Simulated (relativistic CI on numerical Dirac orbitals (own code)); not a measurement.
Hyperfine structure of Ac, mass number 227

Calculated at this level of theory: Dirac-Coulomb-Breit CI, separate exchange-only KLI orbitals for each configuration, model QED (radiative potential, 1s self-energy scaled to tabulated hydrogen-like ionisation energies), valence Slater integrals scaled by 0.85, P86 correlation energy added to each configuration (own radial code, finite nucleus).

Configurations in the expansion (outside the closed core [Rn]): 6d7s², 6d²7s, 6d7s7p, 6d²7p, 7s²7p, 6d³, 6d7s7d, 7s²8p, 7s²6f, 7s²8s, 7s²9s, 7s²8d, 7s²9p, 6d7s8s, 6d7p², 7p³, 7p²8p, 6f7p², 7s7p², 7p²7d. Double excitations out of closed p, d and f shells are left out; levels of such configurations are missing from the list, as are those of other unlisted configurations, and high levels can miss mixing partners. These lack a partner that the ground configuration has and come out too high: 7s²8s, 7s²9s, 7s²8d, 7s²9p.

Nuclear spin I = 3/2, μ = 1.1 μN, Q = 1.74 b (tables of Stone and Pyykkö). The electronic factors are computed for point nuclear moments, without core polarisation; leaving it out makes A of s and p electrons in near-neutral atoms 20 to 40 % too small, and it can dominate for d and f shells.

```csv
Level,E (eV),A (MHz),B (MHz)
6d7s² ²D3/2,0.0000,81.4,477
6d7s² ²D5/2,0.1934,370.3,445
7s²7p ²P°1/2,0.6349,1586,
6d²7s ⁴F3/2,1.1877,-2189,130
7s²7p ²P°3/2,1.1910,792,775
6d²7s ⁴F5/2,1.2340,582.3,80.9
6d²7s ⁴F7/2,1.3021,1294,122
6d²7s ⁴F9/2,1.3919,1506,280
```

Levels with J = 0, under 50 % of one LS term, or S terms without an open s electron are left out. Small factors come from cancelling terms and can be off by tens of per cent or more.

Correlation outside the listed configurations is missing or only estimated: errors of thousands of cm⁻¹ between configurations and terms are usual at this charge. Rates and lifetimes follow the computed energies and can be off by large factors. The fine structure of a lone outer electron comes out too small, for d and f at times inverted, and misplaced configurations move strength between like terms. 22 of the 30 excited levels that our extract of the measured tables holds in this range could be paired (the sources list more); they are missed by 2203 cm⁻¹ on average and 4646 at most, and levels without a partner can miss by more.

(1) Give the hyperfine levels of 6d7s² ²D5/2 relative to its centre of gravity.

Results:

(1) With K = F(F + 1) − I(I + 1) − J(J + 1), E = AK/2 + B[¾K(K + 1) − I(I + 1)J(J + 1)]/[2I(2I − 1)J(2J − 1)]: F = 1: -1632, F = 2: -1248, F = 3: -337.4, F = 4: 1500 MHz.

LS names give the leading component of a level, which can be under half, so a name can repeat, a term be missing and a line seem to break the LS rules.

Cost: the run behind this took 3.8 s of wall time on one thread of Arm Neoverse V1. The host was shared with other jobs, which can slow a run.
